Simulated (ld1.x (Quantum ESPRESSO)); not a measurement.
iron (Fe): excitation energies, all-electron against TM

ld1.x (Quantum ESPRESSO) 7.5 input, shortened:

```
&input
   title='Fe', zed=26., rel=1, dft='BLYP', iswitch=3,
   config='[Ar] 3d6 4s2 4p0'
 /
 &inputp
   pseudotype=2, tm=.true., lloc=-2, rcloc=0.75,
   nlcc=.false.
 /
3
3S  1  0   2.00   0.00  1.20  1.20  0.0
3P  2  1   6.00   0.00  0.75  0.75  0.0
3D  3  2   6.00   0.00  0.85  0.85  0.0
 &test
   configts(1)='3s2 3p6 3d6 4s2 4p0'
 /
```

Occupied shells without a wave of their own: 4s. They enter only through the test configuration that unscreens the potential.

Energies are relative to the spin-unpolarised reference configuration 3s2 3p6 3d6 4s2 4p0; without spin polarisation the order of configurations can differ from experiment. The frozen-core shift is the all-electron ΔE with the core orbitals held at their reference shape minus the fully relaxed ΔE.

```csv
valence configuration,charge,ΔE all-electron (eV),error AE − PS (meV),frozen-core shift (meV)
3s2 3p6 3d6 4s1 4p0,+1,8.729,-442,+0.9
3s2 3p6 3d6 4s0 4p0,+2,25.111,-1135,+2.3
3s2 3p6 3d5 4s0 4p0,+3,59.337,-1759,-0.8
3s2 3p6 3d5 4s2 4p1,0,8.732,+63,-3.4
3s2 3p6 3d7 4s0 4p0,+1,6.775,-649,+4.3
3s2 3p6 3d7 4s1 4p0,0,-0.746,-229,+2.9
3s2 3p6 3d4 4s0 4p0,+4,112.398,-2467,-4.2
```

Levels in the configuration 3s2 3p6 3d4 4s0 4p0:

| level | all-electron (eV) | pseudo (eV) |
| --- | --- | --- |
| 3s | -152.198 | -153.117 |
| 3p | -117.776 | -118.567 |
| 3d | -63.336 | -64.063 |

ld1.x printed “convergence not achieved” for 7 of the counted tests; their residual had stalled under 1e-8, short of the target of 1e-14. The 4s level has no wave, so the channel is fitted at the deeper level alone: the likely source of the large errors. A variational frozen-core shift is positive and of second order in the change. This column holds negative values, so the frozen-core run of ld1.x carries numerical noise or an error of first order here, and the column gives no more than the rough size of the effect.

The potential misses its own reference levels by up to 0.3 eV.

The calculation behind this took 7.3 s of wall time on one thread (processor not recorded).
